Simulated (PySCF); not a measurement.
## Computed structure and properties of [Tl(NC)2]−

System: [Tl(NC)2]− (singlet); start: displaced along the imaginary mode (C2v). Method: PySCF 2.14.0, RKS B3LYP, Tl def2-SVP with ECP60, N def2-SVP, C def2-SVP; non-relativistic Hamiltonian with scalar-relativistic core potentials where named; density fitting; no spin-orbit coupling.

Input of the relaxation:

```python
mol = gto.M(atom='''
Tl     0.02772    -0.00193    -0.00000
N     -0.24940     0.01735     2.66083
C      0.05427    -0.00378     3.84106
N     -0.24940     0.01735    -2.66083
C      0.05427    -0.00378    -3.84106''',
    basis={'Tl': 'def2-SVP', 'N': 'def2-SVP', 'C': 'def2-SVP'},
    ecp={'Tl': 'def2-SVP'},
    charge=-1, spin=0)
mf = dft.RKS(mol, xc='B3LYP')
mf.grids.atom_grid = (50, 194)
mf = mf.density_fit()  # fitting sets: Tl def2-universal-JKFIT, N def2-universal-JKFIT, C def2-universal-JKFIT
mf.conv_tol = 1e-08; mf.max_cycle = 55
mf.kernel(dm0)  # dm0: converged density of the start geometry
# quasi-Newton relaxation in Cartesian coordinates to a largest gradient under 0.00045 Eh/bohr, steps kept in the point group
```

Run from Python with OMP_NUM_THREADS=2; the lines above give its settings. Where DIIS fails, smearing, a level shift and second-order steps follow.
It took 55 s on 2 threads of Arm Neoverse V1, on a shared host, from the converged density of the start.

Course of the relaxation:

```json
{"step": "0", "energy above end (eV)": "0.6819", "largest force component within the symmetry (eV/Å)": "3.629"}
{"step": "1", "energy above end (eV)": "0.5509", "largest force component within the symmetry (eV/Å)": "1.403"}
{"step": "2", "energy above end (eV)": "0.5366", "largest force component within the symmetry (eV/Å)": "1.032"}
{"step": "3", "energy above end (eV)": "0.5241", "largest force component within the symmetry (eV/Å)": "0.775"}
{"step": "4", "energy above end (eV)": "0.5087", "largest force component within the symmetry (eV/Å)": "0.509"}
{"step": "5", "energy above end (eV)": "0.4873", "largest force component within the symmetry (eV/Å)": "0.203"}
{"step": "6", "energy above end (eV)": "0.4567", "largest force component within the symmetry (eV/Å)": "0.487"}
{"step": "7", "energy above end (eV)": "0.4149", "largest force component within the symmetry (eV/Å)": "1.198"}
{"step": "26", "energy above end (eV)": "0.0009", "largest force component within the symmetry (eV/Å)": "0.057"}
{"step": "27", "energy above end (eV)": "0.0006", "largest force component within the symmetry (eV/Å)": "0.240"}
{"step": "28", "energy above end (eV)": "0.0002", "largest force component within the symmetry (eV/Å)": "0.007"}
{"step": "29", "energy above end (eV)": "0.0001", "largest force component within the symmetry (eV/Å)": "0.011"}
{"step": "30", "energy above end (eV)": "0.0000", "largest force component within the symmetry (eV/Å)": "0.023"}
{"step": "31", "energy above end (eV)": "0.0000", "largest force component within the symmetry (eV/Å)": "0.002"}
```
(The steps between are left out.)

Relaxed geometry (C2v):

```xyz
5

Tl    1.3562   -0.0944    0.0000
N    -0.2310    0.0161    1.8394
C    -0.6283    0.0437    2.9498
N    -0.2310    0.0161   -1.8394
C    -0.6283    0.0437   -2.9498
```

| contact | Å |
| --- | --- |
| Tl1–N2 (NC) | 2.432 |
| Tl1–N4 (NC) | 2.432 |

On the finer grid (75, 302):

| Quantity | Value |
| --- | --- |
| HOMO | -2.65 eV |
| LUMO | 1.90 eV |
| Dipole about the centre of mass | 8.52 D |
| Set of Mulliken populations of Tl1 outside the core potential | s 3.91, p 6.73, d 10.07 |
| D3(BJ) dispersion energy (not in the energies) | -0.234 eV |

```tsv
atom	Mulliken (e)	Löwdin (e)	spin (e)
Tl1	0.30	0.11	0.00
N2	-0.25	-0.20	0.00
C3	-0.40	-0.35	0.00
N4	-0.25	-0.20	0.00
C5	-0.40	-0.35	0.00
```

On the grid (50, 194), as all that follows. Harmonic modes: a minimum within the noise of the softest modes; lowest 53 cm⁻¹ (negative: unstable), highest 2165 cm⁻¹, zero-point energy 0.329 eV.

Taking off one NC (charge -1, singlet; the rest: singlet) in vacuum, both parts rigid, costs 2.02 eV; the small basis without counterpoise inflates it.

Rigid scan of NC along the line from its metal, all other atoms held (where the atom bridges, its other bond changes as well):

distance to N2 (Å), energy (eV) and a bar:
```
     2.13      0.349 #########
     2.23      0.134 ###
     2.33      0.029 #
     2.43      0.000 
     2.53      0.022 #
     2.63      0.077 ##
     2.83      0.240 ######
     3.13      0.520 #############
     3.53      0.855 ######################
     4.03      1.174 ##############################
```

One start shape was tried, so this needn't be the lowest isomer.
